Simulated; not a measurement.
Species: neutral copernicium. Configuration: [Rn] 5f14 6d10 7s2 (a chosen configuration; the ground configuration is not known).

All-electron calculation, non-relativistic Kohn-Sham, r2SCAN, spin-polarised, spherical densities, point nucleus; meta-GGA in the generalised Kohn-Sham scheme; relativity is left out, which matters for an element this heavy. Program: a radial shooting solver on a logarithmic mesh with Libxc functionals.

Energy parts (hartree):
total: -40943.5938
kinetic: 40936.9149
electron-nucleus: -97048.6399
Hartree: 15769.2930
exchange-correlation: -601.1618

Orbitals (lengths in bohr, moments of r in powers of bohr; r(90%) holds 90 % of the orbital's charge):
| orbital | occ. | eigenvalue (hartree) | r(90%) | <1/r> | <r> |
|---|---|---|---|---|---|
| 1s | 2 | -5558.725 | 0.0240 | 111.4 | 0.01348 |
| 2s | 2 | -1005.035 | 0.0857 | 26.65 | 0.05603 |
| 2p | 6 | -978.3299 | 0.0759 | 26.70 | 0.04715 |
| 3s | 2 | -271.2390 | 0.200 | 10.69 | 0.1374 |
| 3p | 6 | -257.6346 | 0.193 | 10.66 | 0.1297 |
| 3d | 10 | -232.2225 | 0.171 | 10.62 | 0.1116 |
| 4s | 2 | -76.68543 | 0.401 | 5.042 | 0.2831 |
| 4p | 6 | -69.95727 | 0.401 | 4.971 | 0.2801 |
| 4d | 10 | -57.32274 | 0.397 | 4.842 | 0.2713 |
| 4f | 14 | -39.56728 | 0.378 | 4.663 | 0.2499 |
| 5s | 2 | -18.82378 | 0.776 | 2.479 | 0.5541 |
| 5p | 6 | -15.85722 | 0.799 | 2.398 | 0.5670 |
| 5d | 10 | -10.46633 | 0.857 | 2.225 | 0.5978 |
| 5f | 14 | -3.57686 | 1.02 | 1.896 | 0.6799 |
| 6s | 2 | -2.96695 | 1.65 | 1.116 | 1.168 |
| 6p | 6 | -1.98939 | 1.81 | 1.021 | 1.268 |
| 6d | 10 | -0.47076 | 2.50 | 0.7787 | 1.659 |
| 7s | 2 | -0.18340 | 5.05 | 0.3667 | 3.394 |
| 7p | 0 | -0.04080 | 6.50 | 0.2830 | 4.339 |

The highest occupied level is 7s at -4.991 eV. Virial ratio -V/T = 2.00016. The density falls to 0.001 e/bohr^3 at r = 4.77 bohr. The electron density at the nucleus is 1.021e+06 e/bohr^3.

Cost: the run behind this took 0.4 s of wall time on one thread (processor not recorded).
